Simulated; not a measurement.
Cost against result

Saddle point of CH$_{5}$AlClN, closed shell (CH₅AlClN ([CH3][Al]([NH2])[Cl]) → AlNHCl ([NH][Al][Cl]) + CH₄; bonds formed: C2–H4; bonds broken: Al1–C2, N3–H4), PBE0-D4/def2-TZVP structure:

```xyz
9
angstrom
Al -0.8523 -0.0936 -0.7333
C 0.7217 0.6385 0.5464
N -0.5284 -1.6608 -0.2334
H 0.3806 -0.5865 0.4164
Cl -1.7414 1.5089 -1.7330
H 0.0879 1.3294 1.1095
H 1.2337 1.1717 -0.2602
H 1.5061 0.3130 1.2345
H -0.8078 -2.6208 -0.3470
```

Barriers are electronic and count from the start structure reached by relaxing down the imaginary mode.

Basis: as named in each row; cores frozen in the correlated methods. B3LYP uses VWN-RPA correlation. Extrapolation: Hartree–Fock as exp(−7.88 √X), correlation as X^−2.97.

Times are rough, for one single point on 4 threads of a shared host (Arm Neoverse V2).

The estimate by CCSD(T) at an estimated basis limit (MP2 extrapolated from triple and quadruple zeta, plus CCSD(T) − MP2 in triple zeta) is 77.50 kcal/mol.

```tsv
method	basis	time (s)	barrier (kcal/mol)	method less estimate
HF	STO-3G	under 1	156.83	79.33
PBE-D4	STO-3G	under 1	105.03	27.53
SPW92	def2-SVP	under 1	65.73	-11.77
B3LYP-D4	6-31G	under 1	85.53	8.03
PBE-D4	def2-SVP	under 1	69.32	-8.18
PBE0-D4	def2-SVP	under 1	76.68	-0.82
SPW92	def2-TZVPP	under 1	65.28	-12.22
PBE-D4	def2-TZVPP	1	69.00	-8.50
BLYP-D4	def2-TZVPP	1	71.59	-5.91
CCSD(T)	def2-SVP	2	80.33	2.83
BHLYP-D4	def2-TZVPP	2	84.19	6.69
B3LYP-D4	def2-TZVPP	2	76.76	-0.74
CAM-B3LYP-D4	def2-TZVPP	2	79.57	2.07
PBE0-D4	def2-TZVPP	2	75.57	-1.93
r2SCAN-D4	def2-TZVPP	3	73.31	-4.19
wB97M-V	def2-SVP	3	79.76	2.26
r2SCAN0-D4	def2-TZVPP	3	77.94	0.44
B2PLYP	def2-TZVPP	3	76.80	-0.70
PBE-QIDH	def2-TZVPP	3	78.37	0.87
RPA on PBE	def2-TZVPP	4	76.45	-1.04
wB97X-V	def2-TZVPP	5	80.16	2.66
B97M-V	def2-TZVPP	6	77.45	-0.05
wB97M-V	def2-TZVPP	6	78.54	1.04
MP2	def2-QZVPP	12	75.38	-2.12
CCSD(T)	def2-TZVPP	44	77.90	0.40
```

All methods are single points on the PBE0-D4 structures.

The T1 diagnostic stays at or below 0.020.

Labels in which every atom is bracketed show which atoms are joined, not bond orders.
